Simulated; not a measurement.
Isolated molecules relaxed with PBE0-D4/def2-TZVP; ΔE leaves out vibrations. CCSD(T)/CBS is the MP2 limit (def2-TZVPP, def2-QZVPP) plus CCSD(T) − MP2 in def2-TZVPP, frozen cores. This one scheme is used for every species. Functionals use def2-TZVPP. def2 core potentials past Kr. For In outer-core shells are correlated without core-valence functions, which leaves a few kJ/mol of doubt a bond. One conformer a species, not always the lowest.

Reaction (ligand exchange at the In–C bond): `O=[C](O)[In]([OH])[OH]` + H₂S → `[OH][In]([OH])[SH]` + `O=CO`

`O=[C](O)[In]([OH])[OH]`:

```xyz
9

O     2.120    1.176   -0.039
C     1.207    0.633   -0.587
O     1.165    0.406   -1.909
In   -0.578   -0.117    0.414
O    -0.764   -1.834    1.385
O    -2.252    0.914    0.569
H     1.983    0.766   -2.297
H     0.024   -2.381    1.375
H    -2.906    0.437    1.089
```

H₂S:

```xyz
3

S     0.101   -0.587   -0.168
H    -0.533   -0.013    0.864
H     0.432    0.601   -0.696
```

`[OH][In]([OH])[SH]`:

Cartesian coordinates in Å:
```
O -0.514 0.436 1.931
In -0.001 0.056 0.059
O -0.436 -1.774 -0.536
S 1.041 1.573 -1.421
H -0.301 1.328 2.216
H -0.856 -2.284 0.162
H 1.066 0.664 -2.411
```

`O=CO`:

```xyz
5

O     0.529    1.226    0.003
C     0.306    0.084    0.271
O    -0.613   -0.680   -0.324
H     0.826   -0.496    1.046
H    -1.048   -0.135   -0.997
```

| level | ΔE (kJ/mol) |
| --- | --- |
| PBE-D4 | -94.5 |
| ωB97X-V | -102.3 |
| PBE | -95.1 |
| HF/def2-QZVPP | -122.0 |

Task: What does CCSD(T)/CBS give? (Best estimate.)

Result: Computed: -104.8 kJ/mol. The listed levels differ from it by 10.3, 2.5, 9.7, -17.2 kJ/mol.

Task: What do rigid-rotor, harmonic-oscillator terms from PBE0-D4/def2-TZVP frequencies (298.15 K, 1 bar) make of the CCSD(T)/CBS value? (Best estimate.)

Result: Computed: ΔZPE = +11.9 kJ/mol, ΔH = -95.8 kJ/mol, ΔS = 2 J/(mol·K), ΔG = -96.3 kJ/mol. Modes under 50 cm⁻¹ make the entropy rough.

Largest T1 diagnostic among the species: 0.018.

Leaving LDA and LC-ωPBE aside and taking each functional with its dispersion term where it has one, the values, not all of them listed here, spread over 20.0 kJ/mol, from PBE-QIDH to BLYP-D4. In def2-TZVPP, CCSD(T) changes the Hartree–Fock value by +20.7 kJ/mol (the triples alone add +2.7 kJ/mol) and MP2 changes it by +15.4 kJ/mol. From PBE to PBE0 (25 % exact exchange), in def2-TZVPP and without D4, ΔE moves by −10.0 kJ/mol.

CCSD(T)/CBS has its own doubt, a few kJ/mol and more with outer-core shells, so smaller differences from it don't rank the levels.

Wall times of runs on species here (3 to 9 atoms): BLYP-D4/def2-TZVPP single point (4 runs), 0.2 to 2.2 s each on 2 to 4 threads; LC-wPBE/def2-TZVPP single point (3 runs), 1.6 to 2.8 s each on 2 to 4 threads; wB97X-V/def2-TZVPP single point (4 runs), 0.45 to 8.5 s each on 2 to 4 threads; PBE0-D4/def2-TZVP relaxation (4 runs), 0.6 to 66 s each on 2 to 4 threads; CCSD(T)/def2-TZVPP single point (4 runs), 0.3 s to 5.6 min each on 2 to 4 threads; CCSD(T)/def2-QZVPP single point (2 runs), 8 s to 8 min each on 2 threads. They ran on various AMD EPYC and Arm Neoverse processors (where recorded). Some hosts were shared, so the times are rough. The program was a development build.
